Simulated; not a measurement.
Ideal-gas functions of `[CH3][SnH]([F])[SH]` at 298.15 K and 1 bar, from a frequency run at PBE0-D4/def2-TZVP.

Molar mass 186.83 g/mol, point group C1 (symmetry number 1), electronic degeneracy 1, moments of inertia 119.778, 227.956, 286.391 u Å². Harmonic wavenumbers (cm⁻¹, unscaled): 73, 110, 143, 153, 159, 363, 513, 549, 570, 609, 722, 776, 786, 1228, 1447, 1449, 1967, 2711, 3072, 3174, 3175.

Use S(trans) = R[1.5 ln M + 2.5 ln T − 1.1517]; rotational temperatures θ = 24.2544 K / I; S(rot) = R[ln(√π/σ · √(T³/θAθBθC)) + 1.5]; for each mode x = 1.438777 ν̃/T, S = R[x/(eˣ − 1) − ln(1 − e⁻ˣ)] and H = RT x/(eˣ − 1); 1 cm⁻¹ = 0.0119627 kJ/mol; R = 8.31446 J/(mol·K).

Problem. By hand: the entropy, in J/(mol·K).

Solution. Translation 174.1. Rotation: θ = 0.2025, 0.1064, 0.0847 K, giving 114.5. Vibration, mode by mode: 17.03, 13.68, 11.56, 11.02, 10.72, 4.64, 2.62, 2.29, 2.11, 1.82, 1.18, 0.95, 0.92, 0.15, 0.06, 0.06, 0.01, 0.00, 0.00, 0.00, 0.00, in all 80.8. Electronic 0.0. Sum 369.4 J/(mol·K).

Problem. By hand: H − E and G − E in kJ/mol, counted from the electronic energy.

Solution. Zero-point energy ½ × 23749 × 0.0119627 = 142.1; thermal vibration 12.6; translation, rotation and pV give 4 RT = 9.9. H − E = 164.6 kJ/mol, and G − E = 164.6 − 298.15 × 369.4/1000 = 54.5 kJ/mol.

Vibration gives 22 % of the entropy, 42.3 J/(mol·K) of it from the modes under 150 cm⁻¹: soft modes count most, and the harmonic formula is weakest for them. The sum counts one conformer and one mirror image; others add a mixing term.

Wall times of runs on this molecule (9 atoms): PBE0-D4/def2-TZVP relaxation, 30 s; PBE0-D4/def2-TZVP vibrational analysis, 2.5 min. They ran on 4 threads (processor not recorded). The program was a development build.
